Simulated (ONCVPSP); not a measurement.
## Plane-wave convergence, ONCV potential for iron

* Element: iron (Fe)
* Generator: ONCVPSP 4.0.1
* Type: optimised norm-conserving Vanderbilt (ONCV)
* Functional: PBE
* Relativity: scalar-relativistic
* Frozen core: [Ar]
* Valence charge: 8
* Reference configuration: 3d6.5 4s1.5
* Partial waves: 4s: rc 2.40 bohr, ncon 3, nbas 6, qcut 2.3 1/bohr, 1 projector; p scattering state at 0.44 Ha: rc 2.25 bohr, ncon 4, nbas 7, qcut 2.9 1/bohr, 1 projector; 3d: rc 0.95 bohr, ncon 3, nbas 7, qcut 10.9 1/bohr, 1 projector
* Local potential: polynomial inside 0.90 bohr (lpopt 1, dvloc0 6 Ha)
* Core correction: Teter function, fcfact 5.5, rcfact 1.6

**Question.** For each optimised wave give the share of its norm inside rc, the residual kinetic energy above qcut (Ha) and the cutoffs (Ha) for errors of 10, 1, 0.1 and 0.01 mHa per electron.

**Answer.**

```tsv
wave	norm inside rc	residual KE	10 mHa	1 mHa	0.1 mHa	0.01 mHa
4s	0.320	3.0e-03	1.7	5.9	15.6	32.2
p projector 1	0.155	9.6e-04	1.5	4.1	11.2	23.6
3d	0.459	3.9e-03	54.0	138.6	291.8	not reached
```

The occupied waves need 139 Ha and 292 Ha for 1 and 0.1 mHa. Note: ghosts flagged at negative energy: s at -53.7 eV (a further GHOST(-) flag falls on a real empty level of the atom); GHOST(+) flagged for p at 22.2 eV. A true bound ghost makes a file unfit for plane-wave use. 1 of 4 tests not solved or not reliable.

Cost: the ONCVPSP run behind this took 1.9 s on one thread (processor not recorded).
